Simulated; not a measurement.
Results of a calculation; reference values are marked as such.
Kinetic energies: the exact non-interacting value of the Kohn-Sham orbitals and orbital-free approximations, as 100 (|E| - |E exact|)/|E exact|, negative where the magnitude is too small. Species: Kr [Kr]; Xe [Xe]; C3+ [He] 2s1; Mo+ [Kr] 4d5. Code: a radial shooting solver on a logarithmic mesh with Libxc functionals. Model: non-relativistic Kohn-Sham, r2SCAN, spin-polarised, spherical densities, point nucleus; meta-GGA in the generalised Kohn-Sham scheme. Every spin shell is full or empty, so the densities are truly spherical. Functionals are evaluated on that one density, not self-consistently.

functional            Kr       Xe      C3+      Mo+
exact (hartree)  2752.25  7232.24  34.7240  3975.50
Thomas-Fermi       -5.86    -5.18    -9.85    -5.56
von Weizsacker    -53.63   -59.46    -5.41   -55.93
TF + vW/5          +3.42    +2.93    +9.07    +3.25
LC94               +0.06    +0.07    +0.46    +0.09
APBEK              +0.13    +0.11    +0.41    +0.15
revAPBEK           +0.35    +0.29    +1.24    +0.35
Perdew 92          -0.70    -0.67    +0.68    -0.66
Thakkar            -0.46    -0.60    +0.67    -0.49
Pearson            -1.05    -0.90    -3.86    -0.96
LKT               +21.81   +18.63   +56.07   +20.58
PG1               +17.23   +14.62   +48.76   +16.22
DePristo-Kress     -0.06    -0.11    0.00    -0.05

Timing: 4 timed runs behind this took 0.09 to 0.21 s of wall time each, on one thread (processor not recorded).
